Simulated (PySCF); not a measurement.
B(H)(NHMe)(OMe) (C₂H₈BNO), SMILES CNBOC.

Geometry: PBE-D3(BJ)/def2-SVP. This is a generated structure with no PubChem entry under its InChIKey; it may be hypothetical. Other conformers were not sampled.

Two levels are set side by side: TDA-PBE/def2-SVPD (PySCF) and TDA-B3LYP/def2-SVPD (PySCF). Vertical, same geometry. The lowest singlet is HOMO→LUMO 100 % with PBE and HOMO→LUMO 97 % with the other functional; states are paired by order. Differences are taken from unrounded values.

```tsv
quantity	TDA-B3LYP
lowest singlet excitation (eV)	6.25
lowest triplet excitation (TDA) (eV)	6.05
first bright state (f over 0.05) (eV)	7.44
its oscillator strength	0.20
```

### Question
What does TDA-PBE give, and how far is it from TDA-B3LYP? (Estimate from the structure and the level; the computed values follow.)

### Answer

```
quantity                               TDA-PBE  TDA-PBE minus TDA-B3LYP
-------------------------------------  -------  -----------------------
lowest singlet excitation (eV)            5.75                    -0.50
lowest triplet excitation (TDA) (eV)      5.62                    -0.43
first bright state (f over 0.05) (eV)     7.00                    -0.44
its oscillator strength                   0.15                    -0.05
```

A lower first singlet is the usual sign of a functional without exact exchange. Differences between two approximate levels are no errors against the true value.

Rough cost on one machine, each run with all the roots and properties that it gave: TDA-B3LYP against TDA-PBE about 2 times.
